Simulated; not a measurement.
Results of a calculation; reference values are marked as such.
The thorium ion Th+, configuration [Rn] 5f1 6d1 7d1 (not the ground configuration). Code: a radial shooting solver on a logarithmic mesh with Libxc functionals. Model: scalar-relativistic Kohn-Sham, PBE, spin-polarised, spherical densities, finite nucleus; open shells are filled with parallel spins first (spin-orbit coupling, left out, can overturn this in heavy ions); Fermi nuclear charge, rms radius 5.7848 fm. Some entries of the table are withheld. Estimate them.

orbital  occ.  eigenvalue (eV)  <r> (bohr)
1s down     1        -109914.9     0.01410
1s up       1        -109914.9     0.01410
2s up       1        -20388.36     0.05924
2s down     1        -20388.35     0.05924
2p up       3        -17075.46     0.05487
2p down     3        -17075.44     0.05487
3s up       1        -5113.508      0.1528
3s down     1        -5113.437      0.1528
3p up       3        -4187.903      0.1565
3p down     3        -4187.829      0.1565
3d up       5        -3354.577      0.1422
3d down     5        -3354.514      0.1422
4s up       1        -1288.873      0.3318
4s down     1        -1288.816      0.3318
4p up       3        -986.0495      0.3565
4p down     3        -986.0012      0.3565
4d up       5        -671.0359      0.3707
4d down     5        -670.9827      0.3707
4f up       7        -333.7578      0.3703
4f down     7        -333.6792      0.3702
5s up       1        -287.3601      0.6981
5s down     1        -287.0837      0.6978
5p up       3        -195.2164      0.7859
5p down     3        -194.8519      0.7854
5d up       5         -95.8466      0.9327
5d down     5         -95.3682      0.9316
6s up       1              (1)       1.553
6s down     1              (2)       1.549
6p up       3         -30.4922       1.902
6p down     3         -29.5473       1.896
6d up       1         -10.3824       2.894
5f up       1              (3)       1.668
6d down     0          -9.4056       2.917
5f down     0              (4)       1.654
7d up       1          -3.6092       7.777

Answer. 
(1) 6s up eigenvalue (eV): -52.3075
(2) 6s down eigenvalue (eV): -51.5041
(3) 5f up eigenvalue (eV): -10.1544
(4) 5f down eigenvalue (eV): -9.3545

Cost: the run behind this needed 0.37 s of wall time on one thread (processor not recorded).
